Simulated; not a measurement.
Consider the ligand exchange at a Mg–F bond: `C[O][Mg][F]` + NH₃ → `C[O][Mg][NH2]` + H–F.

Isolated molecules relaxed with PBE0-D4/def2-TZVP; ΔE leaves out vibrations. CCSD(T)/CBS is the MP2 limit (def2-TZVPP, def2-QZVPP) plus CCSD(T) − MP2 in def2-TZVPP, frozen cores. This one scheme is used for every species. DFT in def2-TZVPP. B3LYP here is the variant with VWN-RPA as its local correlation; programs differ in this. HSE06 is defined as in plane-wave codes. For Mg outer-core shells are correlated without core-valence functions, which leaves a few kJ/mol of doubt a bond. One conformer a species, not always the lowest.

| level | ΔE (kcal/mol) | difference from CCSD(T)/CBS |
| --- | --- | --- |
| LDA (SPW92) | 27.5 | -1.4 |
| PBE-D4 | 29.3 | 0.4 |
| revPBE-D4 | 29.4 | 0.5 |
| r2SCAN-D4 | 30.3 | 1.4 |
| B97M-V | 31.3 | 2.4 |
| PBE0-D4 | 29.1 | 0.2 |
| B3LYP-D4 | 30.2 | 1.3 |
| r2SCANh-D4 | 30.1 | 1.2 |
| r2SCAN0-D4 | 29.9 | 1.0 |
| HSE06-D4 | 29.0 | 0.1 |
| BHLYP-D4 | 30.4 | 1.5 |
| CAM-B3LYP-D4 | 30.4 | 1.5 |
| ωB97X-V | 30.3 | 1.4 |
| ωB97M-V | 29.6 | 0.7 |
| B2PLYP | 30.2 | 1.3 |
| PBE-QIDH | 29.1 | 0.2 |
| PBE | 29.6 | 0.7 |
| revPBE | 30.2 | 1.3 |
| BLYP | 31.1 | 2.2 |
| r2SCAN | 30.4 | 1.5 |
| PBE0 | 29.4 | 0.5 |
| B3LYP | 30.7 | 1.8 |
| HSE06 | 29.2 | 0.3 |
| BHLYP | 30.9 | 2.0 |
| CAM-B3LYP | 30.7 | 1.8 |
| LC-ωPBE | 30.6 | 1.7 |
| RPA@PBE/def2-TZVPP | 28.0 | -0.9 |
| HF/def2-SVP | 34.1 | 5.2 |
| MP2/def2-SVP | 33.4 | 4.5 |
| CCSD(T)/def2-SVP | 33.2 | 4.3 |
| HF/def2-TZVPP | 31.4 | 2.5 |
| MP2/def2-TZVPP | 28.5 | -0.4 |
| SCS-MP2/def2-TZVPP | 29.1 | 0.2 |
| CCSD/def2-TZVPP | 28.8 | -0.1 |
| CCSD(T)/def2-TZVPP | 28.4 | -0.5 |
| HF/def2-QZVPP | 32.4 | 3.5 |
| MP2/def2-QZVPP | 29.1 | 0.2 |
| SCS-MP2/def2-QZVPP | 29.7 | 0.8 |
| MP2/CBS(def2) | 29.0 | 0.1 |
| CCSD/CBS(def2) | 29.2 | 0.3 |
| CCSD(T)/CBS | 28.9 | 0 |

Largest T1 diagnostic among the species: 0.012.

Leaving LDA and LC-ωPBE aside and taking each functional with its dispersion term where it has one, the values spread over 2.3 kcal/mol, from HSE06-D4 to B97M-V. LDA lies −2.1 kcal/mol from PBE without D4. At CCSD(T), def2-SVP lies +4.3 kcal/mol from the extrapolated value and def2-TZVPP −0.5 kcal/mol. In def2-TZVPP, CCSD(T) changes the Hartree–Fock value by −3.0 kcal/mol (the triples alone add −0.4 kcal/mol) and MP2 changes it by −2.9 kcal/mol.

CCSD(T)/CBS has its own doubt, a few kJ/mol and more with outer-core shells, so smaller differences from it don't rank the levels.

Wall times of runs on species here (2 to 9 atoms): revPBE-D4/def2-TZVPP single point (4 runs), 0.15 to 1.8 s each on 2 to 4 threads; CAM-B3LYP-D4/def2-TZVPP single point (4 runs), 0.2 to 2.7 s each on 2 to 4 threads; B3LYP-D4/def2-TZVPP single point (4 runs), 0.25 to 3.6 s each on 2 to 4 threads; wB97X-V/def2-TZVPP single point (4 runs), 0.4 to 7.5 s each on 2 to 4 threads; CCSD(T)/def2-QZVPP single point (2 runs), 0.75 to 10 s each on 2 threads; PBE0-D4/def2-TZVP vibrational analysis (4 runs), 1.2 to 92 s each on 2 to 4 threads. They ran on AMD EPYC 7R13 or Arm Neoverse N1 (where recorded). Some hosts were shared, so the times are rough. The program was a development build.
